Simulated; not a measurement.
Input:

```yaml
crystal:
  periodic: [false, false, false]
  atoms:
    - { symbol: O, position_ang: [-0.69777, -0.42699, -0.44791] }
    - { symbol: S, position_ang: [-1.10407, 0.87906, 0.63037] }
    - { symbol: Zn, position_ang: [1.09986, 0.55077, 0.58358] }
    - { symbol: H, position_ang: [-1.52807, -0.7578, -0.80417] }
    - { symbol: H, position_ang: [-1.77623, 1.82512, 1.37708] }
basis:
  gaussian: { orbitals: def2-SVP }
hamiltonian:
  xc: r2scan
  dispersion: d4
relax:
  f_tol: 0.02
  max_steps: 50
```

Command:

```bash
$ dft run input.yaml --threads 2 --pin off --max-ram 3072MiB --backend cpu --events-out ev --progress --plain --runs-dir out
```

Hardware: 2 threads of Arm Neoverse V2, with other jobs on the host.

Task: Roughly how long does this run take, and how much memory?

Result: 52 s, with a peak of 0.16 GiB, for 25 ionic steps.
